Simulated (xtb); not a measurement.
xtb input (GFN1-xTB):

```bash
xtb mol.xyz --gfn 1 --sp --chrg 0 --uhf 0
```
mol.xyz:
```
5

C      1.30797626    -0.11530799    -0.13642293
C      0.12161185    -0.00590488    -0.01561909
O     -1.16888275     0.18455828     0.07224284
H      2.35837514    -0.21907017    -0.23917863
H     -1.58484181    -0.53011876     0.57348801
```

End of the output:

```
         :::::::::::::::::::::::::::::::::::::::::::::::::::::
         ::                     SUMMARY                     ::
         :::::::::::::::::::::::::::::::::::::::::::::::::::::
         :: total energy              -9.921140772926 Eh    ::
         :: gradient norm              0.008856177281 Eh/a0 ::
         :: HOMO-LUMO gap              6.915755039729 eV    ::
         ::.................................................::
         :: SCC energy               -10.087299046307 Eh    ::
         :: -> electrostatic           0.033353429333 Eh    ::
         :: repulsion energy           0.166952038973 Eh    ::
         :: dispersion energy         -0.000793765592 Eh    ::
         :: halogen bond corr.         0.000000000000 Eh    ::
         :: add. restraining           0.000000000000 Eh    ::
         :: total charge              -0.000000000000 e     ::
         :::::::::::::::::::::::::::::::::::::::::::::::::::::

           -------------------------------------------------
          |                Property Printout                |
           -------------------------------------------------

    * Orbital Energies and Occupations

         #    Occupation            Energy/Eh            Energy/eV
      -------------------------------------------------------------
         1        2.0000           -0.8154643             -22.1899
         2        2.0000           -0.6799622             -18.5027
         3        2.0000           -0.6358922             -17.3035
         4        2.0000           -0.6077951             -16.5389
         5        2.0000           -0.5881968             -16.0056
         6        2.0000           -0.5499386             -14.9646
         7        2.0000           -0.4479996             -12.1907
         8        2.0000           -0.4336774             -11.8010 (HOMO)
         9                         -0.1795281              -4.8852 (LUMO)
        10                         -0.1634247              -4.4470
        11                         -0.1452756              -3.9531
        12                         -0.0865908              -2.3563
        13                          0.0963018               2.6205
        14                          0.3469563               9.4412
        15                          0.3960267              10.7764
        16                          1.5176177              41.2965
      -------------------------------------------------------------
                  HL-Gap            0.2541493 Eh            6.9158 eV
Note: The following floating-point exceptions are signalling: IEEE_DENORMAL
normal termination of xtb
             Fermi-level           -0.3066027 Eh           -8.3431 eV

  Mulliken/CM5 charges         n(s)   n(p)   n(d)
     1C    -0.21453 -0.26486   1.069  3.145  0.000
     2C     0.24953  0.26881   0.978  2.772  0.000
     3O    -0.48191 -0.67661   1.679  4.803  0.000
     4H     0.07592  0.13024   0.924  0.000  0.000
     5H     0.37099  0.54242   0.629  0.000  0.000

Wiberg/Mayer (AO) data.
largest (>0.10) Wiberg bond orders for each atom

 ---------------------------------------------------------------------------
     #   Z sym  total        # sym  WBO       # sym  WBO       # sym  WBO
 ---------------------------------------------------------------------------
     1   6 C    3.961 --     2 C    2.798     4 H    0.981     3 O    0.152
     2   6 C    3.905 --     1 C    2.798     3 O    1.100
     3   8 O    2.098 --     2 C    1.100     5 H    0.839     1 C    0.152
     4   1 H    0.991 --     1 C    0.981
     5   1 H    0.873 --     3 O    0.839
 ---------------------------------------------------------------------------

Topologies differ in total number of bonds
Writing topology from bond orders to xtbtopo.mol

 dipole moment from electron density (au)
     X       Y       Z
  -0.2754  -0.7352   0.4916  total (Debye):    2.354

           -------------------------------------------------
          | TOTAL ENERGY               -9.921140772926 Eh   |
          | GRADIENT NORM               0.008856177281 Eh/α |
          | HOMO-LUMO GAP               6.915755039729 eV   |
           -------------------------------------------------

------------------------------------------------------------------------
------------------------------------------------------------------------
 total:
 SCF:
```
